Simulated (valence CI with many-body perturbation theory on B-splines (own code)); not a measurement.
## Level structure of Mc XXXIV

Level of theory: configuration interaction combined with many-body perturbation theory (CI+MBPT): four valence electrons over a frozen Dirac-Fock core [Xe] 4f14 5d10, radial functions for each j: 7 s, 7 p, 7 d, 7 f, 4 g, 2 h, with the one-electron correlation potential Σ1 (screened to all orders), the two-electron term Σ2, the three-electron term Σ3, Breit, model QED; selected single and double excitations, second order for the rest, scaled by the run's own slope (own B-spline code, finite nucleus).

No measured spectrum was set against this ion. As an estimate, large intervals hold to a few tenths of a per cent, small ones and those within an open d or f shell to about a per cent. The start configuration was taken from a lighter ion of the sequence.

Levels 46 to 90 of 193, with energies above the lowest level, (5f5/2^4) J=4. "Leading %" is the weight of the configuration and term that name the level; weights of strongly mixed levels are sums over their largest components and can fall short. In the jj column 3d3/2^4 stands for four electrons in 3d with j = 3/2. Lifetimes count E1, E2, E3, M1 and M2 decay at the calculated energies, and are blank where another channel may lead or the interval is too uncertain; long ones can be off by a factor of two.

```csv
No.,Configuration,Term,J,E (cm⁻¹),Leading %,Leading jj,Lifetime
46,5f⁴,³I,7,195620,39,5f5/2^2 5f7/2^2 (96 %),178 μs
47,5f⁴,¹I,6,198010,31,5f5/2^2 5f7/2^2 (90 %),151 μs
48,5f⁴,¹N,10,204670,53,5f5/2^2 5f7/2^2 (96 %),12.5 ms
49,5f⁴,³H,4,204940,39,5f5/2^2 5f7/2^2 (98 %),63.0 μs
50,5f³6s,⁵I°,6,207470,70,5f5/2^2 5f7/2 6s (96 %),51.5 μs
51,5f⁴,³K,6,208510,38,5f5/2^2 5f7/2^2 (94 %),105 μs
52,5f⁴,³I,5,208670,32,5f5/2^2 5f7/2^2 (81 %),68.3 μs
53,5f³6s,⁵I°,5,209040,59,5f5/2^2 5f7/2 6s (94 %),20.9 μs
54,5f⁴,⁵D,2,213060,44,5f5/2^2 5f7/2^2 (90 %),60.6 μs
55,5f⁴,³H,5,213310,44,5f5/2^2 5f7/2^2 (89 %),150 μs
56,5f⁴,³G,4,215640,52,5f5/2^2 5f7/2^2 (94 %),46.1 μs
57,5f⁴,⁵D,3,215760,37,5f5/2^2 5f7/2^2 (91 %),128 μs
58,5f⁴,³F,3,216050,42,5f5/2^2 5f7/2^2 (88 %),80.2 μs
59,5f⁴,⁵D,0,221140,54,5f5/2^2 5f7/2^2 (93 %),36.2 μs
60,5f⁴,¹L,8,221590,52,5f5/2^2 5f7/2^2 (98 %),480 μs
61,5f³6s,³G°,4,222300,33,5f5/2^2 5f7/2 6s (96 %),6.68 μs
62,5f⁴,³K,7,225080,58,5f5/2^2 5f7/2^2 (97 %),184 μs
63,5f³6s,⁵F°,2,226850,43,5f5/2^2 5f7/2 6s (97 %),5.46 μs
64,5f³6s,⁵F°,3,227760,49,5f5/2^2 5f7/2 6s (98 %),2.82 μs
65,5f³6s,³I°,5,228860,42,5f5/2^2 5f7/2 6s (100 %),6.44 μs
66,5f³6s,³K°,7,233970,39,5f5/2^2 5f7/2 6s (90 %),25.5 μs
67,5f⁴,³F,3,234250,31,5f5/2^2 5f7/2^2 (90 %),67.0 μs
68,5f⁴,³H,5,234490,43,5f5/2^2 5f7/2^2 (87 %),28.2 μs
69,5f⁴,¹I,6,237200,44,5f5/2^2 5f7/2^2 (92 %),431 μs
70,5f³6s,⁵F°,1,238520,35,5f5/2^2 5f7/2 6s (96 %),2.54 μs
71,5f⁴,³G,4,239000,33,5f5/2^2 5f7/2^2 (90 %),9.99 μs
72,5f³6s,³K°,6,239560,60,5f5/2^2 5f7/2 6s (98 %),15.1 μs
73,5f⁴,³K,7,240050,49,5f5/2 5f7/2^3 (93 %),33.4 μs
74,5f⁴,³P,2,240730,36,5f5/2^2 5f7/2^2 (88 %),37.8 μs
75,5f³6s,³F°,2,241020,26,5f5/2^2 5f7/2 6s (95 %),1.84 μs
76,5f³6s,¹G°,4,241460,32,5f5/2^2 5f7/2 6s (94 %),982 ns
77,5f³6s,³G°,3,243000,36,5f5/2^2 5f7/2 6s (95 %),1.16 μs
78,5f⁴,³P,1,244440,50,5f5/2^2 5f7/2^2 (89 %),12.0 μs
79,5f³6s,⁵G°,4,245940,54,5f5/2^2 5f7/2 6s (94 %),2.23 μs
80,5f⁴,⁵I,8,247290,45,5f5/2 5f7/2^3 (91 %),47.5 μs
81,5f³6s,³K°,8,249530,43,5f5/2^2 5f7/2 6s (91 %),4.00 μs
82,5f³6s,⁵D°,0,249730,69,5f5/2^2 5f7/2 6s (100 %),2.00 μs
83,5f³6s,⁵G°,3,251280,22,5f5/2^2 5f7/2 6s (95 %),1.10 μs
84,5f⁴,³G,4,253140,30,5f5/2^2 5f7/2^2 (59 %),18.6 μs
85,5f³6s,⁵D°,2,254730,43,5f5/2^2 5f7/2 6s (99 %),1.45 μs
86,5f³6s,³L°,7,255160,53,5f5/2^2 5f7/2 6s (98 %),3.53 μs
87,5f³6s,⁵D°,1,257280,39,5f5/2^2 5f7/2 6s (99 %),1.63 μs
88,5f⁴,³F,2,257690,43,5f5/2 5f7/2^3 (49 %),22.5 μs
89,5f³6s,³H°,6,259950,42,5f5/2^2 5f7/2 6s (95 %),2.00 μs
90,5f³6s,³H°,5,260710,34,5f5/2^2 5f7/2 6s (94 %),1.61 μs
```

Where two levels of one J and parity lie close, their mixing, g and order are uncertain.

The run behind this took 3 min on one thread of Intel Xeon at 2.3 GHz. The host was shared with other jobs.
